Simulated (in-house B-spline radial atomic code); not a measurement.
**Ionising Fm4+ with different functionals**

Computed with a radial B-spline atomic code at the basis-set limit: four-component Dirac-Coulomb Hamiltonian, Fermi nucleus of rms radius 5.88517 fm, spin-restricted, spherical fractional occupations for the functionals. The ionisation energy is the difference of two self-consistent energies, [Rn] 5f10 → [Rn] 5f9, without Breit or QED terms; ε is the level of the shell that loses the electron (mean over j). The electron is taken from both j subshells in proportion to 2j + 1, so the result is a j average, not the step between ground levels.

Hybrids are left out here: with spherical fractional occupations of an open shell their exact exchange keeps a self-interaction that integer-occupation calculations don't have.

```csv
method,rung,ΔSCF (eV),-ε(5f) (eV)
LDA VWN5,LDA,60.23,51.39
relativistic LDA,LDA,60.44,51.58
LDA PW92,LDA,60.22,51.38
LDA exchange-only,LDA,58.36,49.55
PBE,GGA,?,?
PBEsol,GGA,60.00,51.15
BLYP,GGA,59.70,50.87
RPBE,GGA,?,?
PW91,GGA,60.04,51.19
BP86,GGA,60.05,51.20
AM05,GGA,60.02,51.17
OLYP,GGA,60.42,51.52
```

Task: What does PBE give?

Result: ΔSCF 59.96 eV, and -ε(5f) = 51.12 eV.

Task: What does RPBE give?

Result: ΔSCF 59.91 eV, and -ε(5f) = 51.06 eV.

Task: How do they compare with the NIST value?

Result: NIST lists 55 eV ± 1.9 (tabulated theory, ground level to ground level). Errors run from +3.36 to +5.44 eV. The correlated functionals all miss on the same side by more than they spread, so the cause is common to them (Breit-QED terms, spin polarisation, the choice among j levels, multiplet and fine-structure energies, or a listed next ion that isn't the cheapest removal here) and closeness doesn't rank the functionals.

Run times: 12 timed runs behind this needed 2.1 to 2.4 s of wall time each (median 2.2 s), on one thread (processor not recorded).
